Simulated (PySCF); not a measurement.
This PySCF input asks for the NMR shieldings of SMILES F[CH2][Ge@H]([GeH3])[GeH2][F], CH8F2Ge3; the geometry comes from GFN2-xTB.

```python
import basis_set_exchange as bse
import numpy as np
from pyscf import gto, dft
from pyscf.prop import nmr

atoms = """
F     0.614152   -2.381430    0.404265
C    -0.585253   -1.746607    0.109417
Ge   -0.051550    0.037254   -0.634413
Ge    2.279662    0.141397   -0.075336
Ge   -1.621510    1.692378    0.175069
F    -2.832870    0.782399    1.095048
H    -1.142611   -1.673423    1.045531
H    -1.126161   -2.389174   -0.586181
H    -0.268198   -0.055151   -2.145956
H     2.534160   -0.338002    1.316755
H     3.085665   -0.708879   -1.004518
H     2.855069    1.527319   -0.160934
H    -2.531723    2.414757   -0.802115
H    -1.209511    2.696688    1.241200
"""
names = dict.fromkeys(["F", "C", "Ge", "H"], "pcSseg-1")
basis = {el: gto.basis.parse(bse.get_basis(n, elements=[el], fmt="nwchem")) for el, n in names.items()}
mol = gto.M(atom=atoms, basis=basis, charge=0, verbose=0)
mf = dft.RKS(mol, xc="PBE0")
mf.grids.level = 2
mf.grids.alignment = dft.numint.BLKSIZE   # the property module wants whole blocks of grid points
mf.conv_tol = 1e-9
mf.kernel()

calc = nmr.RKS(mf)   # GIAO
C = mf.mo_coeff
Co = C[:, mf.mo_occ > 0]
resp = mf.gen_response(singlet=True, hermi=2)
def vind(x):   # induced exchange potential for any number of trial vectors
    d = np.einsum("pi,xij,qj->xpq", C, 2 * x.reshape(-1, C.shape[1], Co.shape[1]), Co, optimize=True)
    return np.einsum("xpq,pi,qj->xij", resp(d - d.transpose(0, 2, 1)), C, Co, optimize=True).ravel()
mo1, _ = nmr.rhf.solve_mo1(calc, with_cphf=vind)
sigma = calc.kernel(mo1)
for i, s in enumerate(sigma):   # ppm
    print("%2d %-2s %9.2f" % (i, mol.atom_pure_symbol(i), np.trace(s) / 3))
```

**Question.** What does it print?

**Answer.** 
```
 0 F     439.56
 1 C     107.18
 2 Ge   1551.30
 3 Ge   1675.37
 4 Ge   1301.13
 5 F     449.38
 6 H      26.21
 7 H      26.29
 8 H      26.99
 9 H      28.17
10 H      28.23
11 H      28.46
12 H      25.60
13 H      25.58
```

These numbers come from an equivalent density-fitted implementation of the same equations, which agrees with the script to about 0.01 ppm for H and up to a few tenths of a ppm for heavy atoms, so last digits may differ.

Relativistic effects, spin–orbit coupling among them, are left out; they matter for Ge and for the light atoms bonded to it.

Size and cost of the density-fitted run: 214 basis functions, 82 s wall time on 1 thread of an Arm Neoverse N1, shared host; peak memory 1.1 GiB.
